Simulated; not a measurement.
Po+, 83 electrons, occupied as [Xe] 4f14 5d10 6s1 6p4 (not the ground configuration).

Method: scalar-relativistic Kohn-Sham, PBE, spin-polarised, spherical densities, point nucleus; open shells are filled with parallel spins first (spin-orbit coupling, left out, can overturn this in heavy ions); computed with a radial shooting solver on a logarithmic mesh with Libxc functionals.

Energy parts (Ry):
| part | energy |
|---|---|
| total | -44383.9710 |
| kinetic | 50551.0303 |
| electron-nucleus | -111045.2012 |
| Hartree | 16915.2435 |
| exchange-correlation | -805.0436 |

Orbitals (lengths in bohr, moments of r in powers of bohr; r(max) is where P^2 peaks):
orbital  occ.  eigenvalue (Ry)    r(max)
1s up       1        -6857.489  0.009470
1s down     1        -6857.483  0.009470
2s up       1        -1238.247   0.05522
2s down     1        -1238.244   0.05522
2p up       3        -1055.985   0.04622
2p down     3        -1055.982   0.04622
3s up       1        -301.0940    0.1558
3s down     1        -301.0909    0.1558
3p up       3        -249.2248    0.1565
3p down     3        -249.2214    0.1565
3d up       5        -198.0332    0.1275
3d down     5        -198.0302    0.1275
4s up       1        -70.60649    0.3495
4s down     1        -70.60132    0.3495
4p up       3        -53.62140    0.3697
4p down     3        -53.61574    0.3697
4d up       5        -34.48515    0.3748
4d down     5        -34.47866    0.3748
4f up       7        -13.47955    0.3346
4f down     7        -13.47232    0.3346
5s up       1        -13.39077    0.7528
5s down     1        -13.37678    0.7530
5p up       3         -8.55976    0.8394
5p down     3         -8.54338    0.8396
5d up       5         -3.19799    0.9974
5d down     5         -3.15583    0.9952
6s up       1         -1.97103     1.775
6s down     0         -1.82304     1.757
6p up       3         -1.06628     2.207
6p down     1         -0.91833     2.214

The highest occupied level is 6p down at -12.495 eV. The configuration is held as typed, so some empty levels lie below it. Spin moment in Bohr magnetons: 3.

Cost: the run behind this needed 0.43 s on one thread (processor not recorded).
